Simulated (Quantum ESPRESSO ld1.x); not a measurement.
All-electron atom: Sc II in [Ar] 3d1 4s1 (the NIST ground configuration). Method: Dirac Kohn-Sham, PBE, spin-unpolarised, spherical densities, point nucleus; open shells are shared between the two j in proportion to 2j + 1; speed of light set to 102.777 atomic units (0.75 times the physical value, a model run); computed with ld1.x of Quantum ESPRESSO 7.5.

Normalised radial functions P(r) = r R(r) (large component), r in bohr:

r           3p1/2
0.003213   0.0016
0.003711   0.0020
0.004285   0.0026
0.004989   0.0033
0.005762   0.0043
0.006654   0.0055
0.007746   0.0071
0.008946   0.0091
0.01033    0.0117
0.01203    0.0153
0.01389    0.0196
0.01604    0.0252
0.01868    0.0327
0.02157    0.0418
0.02491    0.0532
0.029      0.0683
0.03349    0.0862
0.03868    0.1080
0.04503    0.1359
0.052      0.1675
0.06005    0.2043
0.06991    0.2486
0.08074    0.2951
0.09325    0.3444
0.1086     0.3967
0.1254     0.4428
0.1448     0.4802
0.1686     0.5033
0.1947     0.5021
0.2248     0.4708
0.2617     0.3979
0.3022     0.2869
0.3491     0.1351
0.4064    -0.0633
0.4693    -0.2752
0.542     -0.4925
0.631     -0.7048
0.7287    -0.8665
0.8415    -0.9689
0.9797    -0.9992
1.131     -0.9537
1.307     -0.8479
1.521     -0.6933
1.757     -0.5315
2.029     -0.3774
2.362     -0.2404
2.728     -0.1429
3.15      -0.0768
3.667     -0.0351
4.235     -0.0145
4.891     -0.0051
5.694     -0.0014
6.576     -0.0003
7.595     -0.0001
8.842     0.0000
10.21     0.0000
11.79     0.0000
13.73     0.0000
15.85      0.0000
18.31      0.0000
21.32      0.0000
24.62      0.0000

3p1/2: eigenvalue -41.250 eV, 1 radial node at r = 0.388 bohr, <r> = 1.16 bohr, 90 % of the charge inside 1.78 bohr.

Timing: the calculation behind this took 0.67 s of wall time on one thread (processor not recorded).
